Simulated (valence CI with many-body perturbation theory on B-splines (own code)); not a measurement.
**Forbidden lines of Db⁹¹⁺**

Computed by relativistic CI+MBPT: four valence electrons over a frozen Dirac-Fock core [Ne], radial functions for each j: 11 s, 11 p, 10 d, 8 f, 5 g, 2 h, with the one-electron correlation potential Σ1 (screened to all orders), the two-electron term Σ2, the three-electron term Σ3, Breit, model QED; selected single and double excitations, second order for the rest, scaled by the run's own slope (own B-spline code, finite nucleus).

The last digits are not significant, and no measured levels were compared; by estimate large intervals hold to a few tenths of a per cent, small ones and those within an open d or f shell to about a per cent. Among the levels kept, up to 690 cm⁻¹ of a level comes from second order outside the variational space, and about a tenth of that is noise between levels of different J, which matters for small intervals.

Lines 1 to 40 of 40 in falling wavelength, among levels below 7613.3 eV, chosen from the decays that carry over 1 % of a level's rate. Wavelengths and rates use the calculated energies. Electric multipoles are in the length gauge, E1 and E2 with the static RPA response of the core. Weak lines are less certain than strong ones. Lines between different terms over intervals too small for the method are left out, as are lines whose strength nearly cancels. The highest levels of a list are the least certain.

Levels are named by their leading jj configuration (3d3/2^4 stands for four electrons in 3d with j = 3/2), which in mixed levels can hold well under half, so a name can repeat and another be missing. Letters in brackets count levels of one name in rising energy.

```csv
λ vac (Å),Upper,Lower,Type,A (s⁻¹),Branch %
6.169,(3s 3p1/2 3p3/2 3d5/2) J=4 [a],(3s 3p1/2^2 3d5/2) J=3,M1,3.93e+10,9.9
6.091,(3s 3p1/2 3p3/2 3d3/2) J=0,(3s 3p1/2^2 3d3/2) J=1,M1,4.04e+10,7.9
6.082,(3s 3p1/2 3p3/2 3d3/2) J=1 [a],(3s 3p1/2^2 3d3/2) J=1,M1,3.80e+10,1.9
6.063,(3s 3p1/2 3p3/2 3d5/2) J=5,(3s 3p1/2^2 3d5/2) J=3,E2,4.56e+09,8.1
6.019,(3s^2 3p3/2 3d5/2) J=4,(3s^2 3p1/2 3d5/2) J=3,M1,3.74e+10,46.9
6.019,(3s^2 3p3/2 3d5/2) J=4,(3s^2 3p1/2 3d5/2) J=3,E2,1.94e+09,2.4
6.011,(3s 3p1/2 3p3/2 3d3/2) J=4,(3s 3p1/2^2 3d3/2) J=2,E2,5.06e+09,2.4
6.006,(3s^2 3p3/2 3d5/2) J=4,(3s^2 3p1/2 3d5/2) J=2,E2,3.60e+09,4.5
5.982,(3s^2 3p1/2 3p3/2) J=1,(3s^2 3p1/2^2) J=0,M1,4.91e+10,100.0
5.956,(3s^2 3p3/2 3d5/2) J=2,(3s^2 3p1/2 3d5/2) J=2,M1,2.91e+10,1.7
5.946,(3s^2 3p1/2 3p3/2) J=2,(3s^2 3p1/2^2) J=0,E2,4.80e+09,100.0
5.940,(3s^2 3p3/2^2) J=2,(3s^2 3p1/2 3p3/2) J=2,M1,3.74e+10,18.6
5.940,(3s^2 3p3/2^2) J=2,(3s^2 3p1/2 3p3/2) J=2,E2,8.46e+09,4.2
5.905,(3s^2 3p3/2^2) J=2,(3s^2 3p1/2 3p3/2) J=1,M1,3.75e+10,18.6
5.905,(3s^2 3p3/2^2) J=2,(3s^2 3p1/2 3p3/2) J=1,E2,3.67e+09,1.8
5.851,(3s^2 3p3/2^2) J=0,(3s^2 3p1/2 3p3/2) J=2,E2,1.28e+10,7.9
5.825,(3s^2 3p3/2 3d5/2) J=1,(3s^2 3p1/2 3d5/2) J=2,M1,3.81e+10,1.3
5.817,(3s^2 3p3/2^2) J=0,(3s^2 3p1/2 3p3/2) J=1,M1,7.76e+10,48.0
4.556,(3s 3p1/2 3p3/2 3d3/2) J=4,(3s^2 3p1/2 3p3/2) J=2,E2,1.24e+10,5.8
4.534,(3s 3p1/2 3d3/2^2) J=3,(3s^2 3p1/2 3d3/2) J=2,E2,2.04e+10,2.0
4.519,(3s 3p1/2^2 3d3/2) J=2,(3s^2 3p1/2^2) J=0,E2,1.57e+10,10.3
4.505,(3p1/2^2 3d3/2^2) J=2,(3s 3p1/2^2 3d3/2) J=2,E2,3.05e+10,5.8
4.484,(3p1/2^2 3d3/2^2) J=2,(3s 3p1/2^2 3d3/2) J=1,E2,1.41e+10,2.7
4.437,(3p1/2^2 3d3/2^2) J=0,(3s 3p1/2^2 3d3/2) J=2,E2,4.73e+10,9.5
3.914,(3s 3p1/2 3p3/2 3d5/2) J=1 [a],(3s^2 3p1/2 3p3/2) J=1,E2,4.31e+10,1.2
3.904,(3s 3p1/2 3d5/2^2) J=4 [b],(3s^2 3p1/2 3d5/2) J=3,E2,8.45e+10,2.0
3.903,(3p1/2^2 3d3/2 3d5/2) J=3,(3s 3p1/2^2 3d3/2) J=2,E2,2.78e+10,1.3
3.895,(3s 3p1/2 3d5/2^2) J=3 [b],(3s^2 3p1/2 3d5/2) J=2,E2,7.20e+10,1.2
3.892,(3s 3p1/2^2 3d5/2) J=2,(3s^2 3p1/2^2) J=0,E2,5.65e+10,2.7
3.890,(3s 3p1/2 3d5/2^2) J=2 [b],(3s^2 3p1/2 3d5/2) J=3,E2,6.73e+10,1.2
3.888,(3p1/2^2 3d5/2^2) J=2,(3s 3p1/2^2 3d5/2) J=2,E2,7.13e+10,1.7
3.883,(3s 3p1/2 3d5/2^2) J=1 [a],(3s^2 3p1/2 3d5/2) J=2,E2,6.29e+10,1.1
3.880,(3p1/2^2 3d5/2^2) J=4,(3s 3p1/2^2 3d5/2) J=3,E2,5.78e+10,1.5
3.879,(3s 3p1/2 3d3/2 3d5/2) J=1 [b],(3s^2 3p1/2 3d3/2) J=2,E2,5.30e+10,1.2
3.876,(3p1/2^2 3d3/2 3d5/2) J=4,(3s 3p1/2^2 3d3/2) J=2,E2,4.16e+10,1.8
3.872,(3s 3p1/2 3d3/2 3d5/2) J=0,(3s^2 3p1/2 3d3/2) J=2,E2,5.78e+10,1.4
3.866,(3p1/2^2 3d3/2 3d5/2) J=2,(3s 3p1/2^2 3d3/2) J=1,E2,3.06e+10,1.4
3.854,(3p1/2^2 3d3/2 3d5/2) J=1,(3s 3p1/2^2 3d3/2) J=1,E2,4.16e+10,1.8
3.839,(3p1/2^2 3d5/2^2) J=0,(3s 3p1/2^2 3d5/2) J=2,E2,9.46e+10,1.9
2.255,(3s^2 3p1/2 4p1/2) J=0,(3s^2 3p1/2 3p3/2) J=2,E2,1.78e+12,1.5
```

The run behind this took 2.1 min on one thread of Arm Neoverse V1. The host was shared with other jobs, which can slow a run.
